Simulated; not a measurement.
Gd31+, 33 electrons, occupied as [Ar] 3d9.75 4s2 4p3 4d0.25 (fractional occupations, a model configuration).

Method: scalar-relativistic Kohn-Sham, BP86, spin-polarised, spherical densities, point nucleus; open shells are filled with parallel spins first (spin-orbit coupling, left out, can overturn this in heavy ions); computed with a radial shooting solver on a logarithmic mesh with Libxc functionals.

Energy parts (eV):
| part | energy |
|---|---|
| total | -292523.13 |
| kinetic | 315167.23 |
| electron-nucleus | -672680.14 |
| Hartree | 70620.37 |
| exchange-correlation | -5630.59 |

Orbitals (lengths in bohr, moments of r in powers of bohr; r(max) is where P^2 peaks; r(90%) holds 90 % of the orbital's charge):
| orbital | occ. | eigenvalue (eV) | r(max) | r(90%) | <1/r> | <r^2> |
|---|---|---|---|---|---|---|
| 1s up | 1 | -51295.76 | 0.01392 | 0.0396 | 71.67 | 0.0006546 |
| 1s down | 1 | -51293.52 | 0.01392 | 0.0396 | 71.67 | 0.0006546 |
| 2s up | 1 | -9443.642 | 0.07894 | 0.144 | 16.65 | 0.01024 |
| 2s down | 1 | -9441.386 | 0.07894 | 0.144 | 16.65 | 0.01024 |
| 2p up | 3 | -8535.690 | 0.06388 | 0.134 | 15.54 | 0.008250 |
| 2p down | 3 | -8532.951 | 0.06389 | 0.134 | 15.54 | 0.008249 |
| 3s up | 1 | -2945.232 | 0.2225 | 0.353 | 6.196 | 0.06632 |
| 3s down | 1 | -2942.068 | 0.2226 | 0.352 | 6.196 | 0.06624 |
| 3p up | 3 | -2663.521 | 0.2179 | 0.356 | 5.836 | 0.06597 |
| 3p down | 3 | -2660.048 | 0.2180 | 0.356 | 5.837 | 0.06588 |
| 3d up | 5 | -2300.664 | 0.1775 | 0.335 | 5.545 | 0.05454 |
| 3d down | 4.75 | -2297.079 | 0.1775 | 0.334 | 5.547 | 0.05445 |
| 4s up | 1 | -1340.663 | 0.4835 | 0.697 | 2.941 | 0.2735 |
| 4s down | 1 | -1328.098 | 0.4828 | 0.698 | 2.943 | 0.2738 |
| 4p up | 3 | -1235.700 | 0.4950 | 0.720 | 2.786 | 0.2887 |
| 4p down | 0 | -1223.232 | 0.4944 | 0.722 | 2.786 | 0.2893 |
| 4d up | 0.25 | -1096.992 | 0.4908 | 0.735 | 2.616 | 0.2928 |
| 4d down | 0 | -1085.106 | 0.4898 | 0.737 | 2.618 | 0.2936 |
| 4f up | 0 | -955.5848 | 0.4206 | 0.708 | 2.390 | 0.2595 |
| 4f down | 0 | -945.4179 | 0.4164 | 0.708 | 2.399 | 0.2587 |
| 5s up | 0 | -761.2020 | 0.8692 | 1.17 | 1.712 | 0.7992 |
| 5s down | 0 | -756.5677 | 0.8728 | 1.18 | 1.702 | 0.8068 |
| 5p up | 0 | -713.0515 | 0.8994 | 1.22 | 1.635 | 0.8541 |
| 5p down | 0 | -708.7614 | 0.9035 | 1.22 | 1.626 | 0.8626 |
| 5d up | 0 | -649.2487 | 0.9262 | 1.26 | 1.549 | 0.9069 |
| 5d down | 0 | -645.4490 | 0.9308 | 1.27 | 1.541 | 0.9163 |

The highest occupied level is 4d up at -1097.0 eV. The configuration is held as typed, so some empty levels lie below it. Spin moment in Bohr magnetons: 3.5.

Time and hardware: the run behind this took 0.28 s of wall time on one thread (processor not recorded).
